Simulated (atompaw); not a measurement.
How hard is this neon (Ne) PAW (atompaw) potential?

atompaw 4.2.0.5 input, output lines left out:

```
Ne 10
GGA-PBE scalarrelativistic loggrid 1500 logderivrange -5 5 251
2 2 0 0 0 0
0 0 0
c
v
v
1
1.00 0.75 1.00 0.70
y
0.65
n
y
4.05
n
modrrkj vanderbiltortho besselshape
2 1 troulliermartins
1.00
0.75
1.00
1.00
```

The pseudo-atom Hamiltonian at the reference potential is diagonalised in spherical Bessel functions j_l(qr) that vanish at 20 bohr, with q² up to the cutoff. All-electron valence levels (Ry): 2s -2.6757, 2p -0.9800.

Task: How do the lowest levels (Ry) of each channel move with the cutoff, and are there ghosts?

Result:

| cutoff (Ry) | s #1 | s #2 | p #1 | d #1 | d #2 | f #1 | f #2 | Σ f·Δε (mRy) |
| --- | --- | --- | --- | --- | --- | --- | --- | --- |
| 8 | -2.2492 | -0.0006 | 0.0081 | 0.0812 | 0.1960 | 0.1214 | 0.2670 | 6782.0 |
| 18 | -2.6326 | -0.0070 | -0.3212 | 0.0812 | 0.1960 | 0.1214 | 0.2670 | 4039.4 |
| 35 | -2.6749 | -0.0078 | -0.8737 | 0.0812 | 0.1960 | 0.1214 | 0.2670 | 639.5 |
| 60 | -2.6757 | -0.0078 | -0.9774 | 0.0812 | 0.1960 | 0.1214 | 0.2670 | 16.3 |
| 100 | -2.6757 | -0.0078 | -0.9796 | 0.0812 | 0.1960 | 0.1214 | 0.2670 | 3.0 |
| 160 | -2.6757 | -0.0079 | -0.9800 | 0.0812 | 0.1960 | 0.1214 | 0.2670 | 0.4 |
| 400 | -2.6757 | -0.0080 | -0.9801 | 0.0812 | 0.1960 | 0.1214 | 0.2670 | 0.0 |

Result: no extra level below or beside the all-electron valence levels (s, p, d, f tested); 10 mRy is reached at 70 Ry and 1 mRy at 120 Ry.

Time and hardware: the atompaw run behind this took 4.1 s on one thread (processor not recorded).
